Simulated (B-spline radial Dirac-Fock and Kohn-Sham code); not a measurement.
**Es 5p1/2: cross section and angular parameters**

System: the free einsteinium atom, 1s2 2s2 2p6 3s2 3p6 3d10 4s2 4p6 4d10 4f14 5s2 5p6 5d10 5f11 6s2 6p6 7s2; threshold 352.6 eV (orbital energy of the model). The computed values come from an atomic code on a B-spline grid: Dirac-Hartree-Slater photoionisation with a Latter tail; cross sections with all multipoles, angular parameters from the dipole term and its interference with E2.

For linearly polarised light dσ/dΩ = σ/(4π) [1 + β P₂(cos θ) + (δ + γ cos²θ) sin θ cos φ], with θ from the polarisation vector and φ the angle between the beam and the projection of the electron momentum on the plane normal to the polarisation.

```
hν (eV)  σ (kb)      β      γ       δ
    523    35.2  0.324  0.226   0.033
    790    16.5  0.067  0.104   0.074
    817       ?      ?      ?       ?
    916    14.0  0.293  0.301   0.059
 1486.9    8.93  1.063  0.758   0.003
   1610    8.25  1.156  0.771  -0.003
   2000    6.65  1.359  0.728  -0.013
 2984.4    4.20  1.586  0.478  -0.019
   5300    1.89  1.708  0.085  -0.017
   5720    1.68  1.713  0.054  -0.017
   5930    1.59  1.715  0.042  -0.017
   5960    1.58  1.715  0.041  -0.017
   6000    1.56  1.715  0.039  -0.016
   6440    1.40  1.717  0.022  -0.016
  12700   0.421  1.673  0.268  -0.011
  15000   0.304  1.650  0.443  -0.008
```

Q: Give the values at 817 eV.

A: σ = 15.8 kb, β = 0.111, γ = 0.145, δ = 0.071.
